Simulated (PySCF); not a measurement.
**Deuteron quadrupole couplings in `C=C1OCC=C[SiH2]O1`**

C5H8O2Si.
Z-matrix (Å and degrees, GFN2-xTB geometry), rows numbered from 1:
```
C 
C   1  1.3240
O   2  1.3753  1  122.75
C   3  1.4177  2  115.62  1   -87.59
C   4  1.5014  3  114.43  2   -83.93
C   5  1.3260  4  124.83  3     8.23
Si  6  1.8862  5  124.25  4     4.04
O   2  1.3382  1  123.37  3   178.47
H   1  1.0722  2  120.59  3  -177.69
H   1  1.0730  2  120.71  3     1.01
H   4  1.1002  3  110.18  2    40.27
H   4  1.0969  3  105.37  2   156.32
H   5  1.0843  4  113.08  3  -170.73
H   6  1.0810  5  117.82  4  -178.01
H   7  1.4617  6  111.56  5   -85.09
H   7  1.4565  6  111.10  5   145.35
```

Level: PBE0/pcSseg-1 (PySCF, non-relativistic); Q(2H) = 0.00286 b; rigid geometry, the same for H and D, with no vibrational averaging.

Task: Rank these positions by the coupling χzz of a deuteron there, largest first.
A. H14 (vinylic hydrogen)
B. H16 (Si–H hydrogen)
C. H13 (vinylic hydrogen)
D. H10 (vinylic hydrogen)
E. H12 (methylene hydrogen)
F. H11 (methylene hydrogen)

Result: D (234 kHz), A (223 kHz), C (214 kHz), E (193 kHz), F (187 kHz), B (111 kHz).

Task: Give the electric field gradient Vzz (the principal value of largest size), its asymmetry and the 2H coupling at each hydrogen.

Result: 
```tsv
atom	bonded to	bond length (Å)	Vzz (au)	η	χzz (kHz)
H9	C1	1.072	0.3488	0.08	234
H10	C1	1.073	0.3479	0.08	234
H11	C4	1.100	0.2783	0.09	187
H12	C4	1.097	0.2870	0.08	193
H13	C5	1.084	0.3187	0.05	214
H14	C6	1.081	0.3323	0.04	223
H15	Si7	1.462	0.1610	0.04	108
H16	Si7	1.457	0.1646	0.02	111
```

Task: Average by the element that carries the hydrogen.

Result: on C: 214 kHz over 6 positions, mean bond length 1.085 Å; on Si: 109 kHz over 2 positions, mean bond length 1.459 Å.

Task: How does χzz go with the bond length over the 6 C–H bonds?

Result: A straight-line fit has a slope of -17.2 kHz for each 0.01 Å, with a correlation coefficient of -1.00, over lengths from 1.072 to 1.100 Å. The longer bonds have the smaller couplings here.

Geometry: GFN2-xTB, one conformer, isolated molecule. GFN2-xTB bond lengths can be off by several hundredths of an ångström, more for odd bonds, and the gradients follow them. A larger basis could move these couplings by a tenth or more.

Cost: the PBE0/pcSseg-1 NMR shielding run behind this (16 atoms in its input) needed 61 s of wall time on one thread of Arm Neoverse N1, with a peak memory of 0.83 GiB. The host was shared with other jobs, which can slow a run.
